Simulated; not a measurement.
The numbers below are computed, except where a source is named.
Problem. The table gives one normalised radial function P(r) = r R(r) of Md40+ in [Kr] 4d10 4f14 5s1 (r in bohr). Level of theory: scalar-relativistic Kohn-Sham, PBE, spin-unpolarised, spherical densities, point nucleus (a radial shooting solver on a logarithmic mesh with Libxc functionals).

r	P
0.0006419	0.0001
0.0009424	0.0001
0.001384	0.0004
0.002031	0.0011
0.002982	0.0028
0.004378	0.0077
0.006428	0.0207
0.009437	0.0544
0.01385	0.1385
0.02034	0.3335
0.02963	0.7260
0.04349	1.4194
0.06386	2.3168
0.09375	2.9289
0.1376	2.5863
0.2021	1.3870
0.2967	0.3736
0.4356	0.0387
0.6395	0.0010
0.9388	0.0000
1.378	0.0000

Which n and l does it have? It may be an empty orbital.

Solution. n = 3, l = 2: the number of nodes gives n - l - 1 = 0, the rise at small r (about r^(l+1), flatter next to the nucleus through relativity) gives l, and the extent must fit the shell. The curve is that of 3d. 3d: eigenvalue -6060.3 eV, 0 radial nodes, <r> = 0.123 bohr, 90 % of the charge inside 0.190 bohr.

Time and hardware: the run behind this took 0.14 s of wall time on one thread (processor not recorded).
